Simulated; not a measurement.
# Molecular dynamics of C2H8OSi

The input (input.yaml):

```yaml
crystal:
  periodic: [false, false, false]
  atoms:
    - { symbol: Si, position_ang: [-0.4604, 0.2407, -0.4091] }
    - { symbol: O, position_ang: [0.7671, 1.3916, 0.7812] }
    - { symbol: C, position_ang: [1.2109, 0.0655, -1.1754] }
    - { symbol: H, position_ang: [1.5573, 0.8883, -0.1096] }
    - { symbol: H, position_ang: [-1.4912, 1.1721, -0.8637] }
    - { symbol: C, position_ang: [-1.1884, -1.113, 0.7037] }
    - { symbol: H, position_ang: [0.5563, 1.9151, 1.5696] }
    - { symbol: H, position_ang: [1.3809, 0.5442, -2.1309] }
    - { symbol: H, position_ang: [1.6757, -0.912, -1.1627] }
    - { symbol: H, position_ang: [-1.9445, -0.7227, 1.3809] }
    - { symbol: H, position_ang: [-0.4117, -1.574, 1.3069] }
    - { symbol: H, position_ang: [-1.6519, -1.8957, 0.109] }
magnetization:
  spin_polarized: true
basis:
  gaussian: { orbitals: STO-3G }
hamiltonian:
  xc: pbe0
  dispersion: d4
md:
  timestep: 0.5
  n_steps: 150
  ensemble: nve
  temperature: 100.0
  initial_velocities: maxwell_boltzmann
  seed: 109167
```

Launched with:

```bash
$ dft run input.yaml --threads 1 --pin off --max-ram 2048MiB --backend cpu --events-out ev --progress --plain --runs-dir out
```

It starts from a rough guess of a transition structure, not a stationary point.

Output, in part (step lines, the closing report, with atoms numbered from 0):

```
md step     0: t =     0.00 fs  T =   100.0 K  F+E_penalty+E_count = -11973.81770210 eV  E_kin = 0.129260 eV  conserved = -11973.68844210 eV  (24 SCF iters)
md step     1: t =     0.50 fs  T =    93.5 K  F+E_penalty+E_count = -11973.80981852 eV  E_kin = 0.120823 eV  conserved = -11973.68899601 eV  (23 SCF iters)
md step     2: t =     1.00 fs  T =   123.6 K  F+E_penalty+E_count = -11973.84993495 eV  E_kin = 0.159780 eV  conserved = -11973.69015535 eV  (23 SCF iters)
md step     3: t =     1.50 fs  T =   177.2 K  F+E_penalty+E_count = -11973.92019486 eV  E_kin = 0.229043 eV  conserved = -11973.69115163 eV  (29 SCF iters)
md step     4: t =     2.00 fs  T =   242.2 K  F+E_penalty+E_count = -11974.00464698 eV  E_kin = 0.313110 eV  conserved = -11973.69153703 eV  (28 SCF iters)
md step     5: t =     2.50 fs  T =   313.3 K  F+E_penalty+E_count = -11974.09632444 eV  E_kin = 0.404915 eV  conserved = -11973.69140905 eV  (28 SCF iters)
md step     6: t =     3.00 fs  T =   390.8 K  F+E_penalty+E_count = -11974.19635219 eV  E_kin = 0.505123 eV  conserved = -11973.69122967 eV  (28 SCF iters)
[... lines left out ...]
Total energy: -11975.59806627 eV, -440.0951115834 hartree
Atom 0 at    -0.108937     0.461121    -0.244451 Å, force     0.797539     1.632640     0.417443 eV/Å
Atom 1 at     0.259860     1.469361     1.190117 Å, force    -2.323450    -0.248649    -2.837475 eV/Å
Atom 2 at     0.920199    -0.465441    -1.421974 Å, force    -1.724536    -3.079126    -0.488472 eV/Å
Atom 3 at     1.431719     0.162543    -2.061721 Å, force     1.937400     1.484475    -2.008429 eV/Å
Atom 4 at    -0.961761     1.226965    -1.126649 Å, force    -0.147286     0.201082     0.145183 eV/Å
Atom 5 at    -0.913181    -0.992578     0.358629 Å, force    -2.508816    -2.579642     1.400939 eV/Å
Atom 6 at    -0.730370     1.827730     0.953687 Å, force     1.872351     0.519817     2.011295 eV/Å
Atom 7 at     0.045109    -0.956574    -2.072313 Å, force     2.767110     0.954544     1.614053 eV/Å
Atom 8 at     1.593362    -1.261973    -0.996954 Å, force    -0.861670     0.931332    -0.602353 eV/Å
Atom 9 at    -1.763435    -0.857915     1.045743 Å, force     0.550694    -0.034308     0.214106 eV/Å
Atom 10 at    -0.153687    -1.655783     0.805590 Å, force    -0.525784     0.215185     0.157378 eV/Å
Atom 11 at    -1.347132    -1.553702    -0.475856 Å, force     0.166448     0.002651    -0.023668 eV/Å
Dipole moment:    -0.118886     0.000856    -0.174253 e Å
```

The steps, from the saved trajectory:

```
time (fs)  T (K)  potential energy less start (eV)  conserved less start (meV/atom)
      0.0    100                             0.000                             0.00
      2.5    313                            -0.279                            -0.25
      5.0    728                            -0.819                            -0.63
      7.5    984                            -1.146                            -0.22
     10.0   1469                            -1.776                            -0.48
     12.5   1573                            -1.906                            -0.21
     15.0   1992                            -2.459                            -1.10
     17.5   1502                            -1.815                            -0.20
     20.0   1441                            -1.740                            -0.52
     22.5   1352                            -1.619                            -0.04
     25.0   2123                            -2.629                            -1.20
     27.5   2090                            -2.578                            -0.51
     30.0   1900                            -2.330                            -0.35
     32.5   1571                            -1.904                            -0.19
     35.0   1738                            -2.125                            -0.63
     37.5   1787                            -2.191                            -0.88
     40.0   1394                            -1.676                            -0.28
     42.5   1189                            -1.413                            -0.49
     45.0    874                            -1.004                            -0.24
     47.5   1115                            -1.324                            -0.94
     50.0   1183                            -1.404                            -0.30
     52.5   1586                            -1.927                            -0.59
     55.0   1547                            -1.874                            -0.33
     57.5   1386                            -1.671                            -0.73
     60.0   1101                            -1.300                            -0.51
     62.5    847                            -0.968                            -0.17
     65.0    870                            -1.001                            -0.41
     67.5    993                            -1.161                            -0.51
     70.0   1363                            -1.643                            -0.86
     72.5   1357                            -1.629                            -0.35
     75.0   1474                            -1.780                            -0.31
```

The run went to its last step. The conserved energy stayed within 1.2 meV per atom of its start (net change -0.31 meV per atom), so the integration is sound. The system heated up, since it started high on the potential surface and ran downhill. A run of 0.075 ps of so small a system gives no equilibrium averages. The orbitals stay closed-shell, which can raise the energy where a bond breaks towards radicals; this wasn't checked here. Limits of this set-up: minimal basis.

The step under study would form O2–H4 and break Si1–O2, C3–H4. These pairs go: O2–H4 1.29 → 3.70 Å, Si1–O2 2.06 → 1.79 Å, C3–H4 1.39 → 1.03 Å. In the last frame they stand as before the step (other bonds may differ from the relaxed reactants and products). It ends as one piece, C2H8OSi. Pairs count as bonded within 1.25 times the sum of covalent radii (0.12 Å more for H–H).

Last frame:

```xyz
12
Properties=species:S:1:pos:R:3
Si -0.109 0.461 -0.244
O 0.260 1.469 1.190
C 0.920 -0.465 -1.422
H 1.432 0.163 -2.062
H -0.962 1.227 -1.127
C -0.913 -0.993 0.359
H -0.730 1.828 0.954
H 0.045 -0.957 -2.072
H 1.593 -1.262 -0.997
H -1.763 -0.858 1.046
H -0.154 -1.656 0.806
H -1.347 -1.554 -0.476
```

The run took 7.3 min on 1 thread of Arm Neoverse V1, with other jobs on the host, peak memory 0.12 GiB.
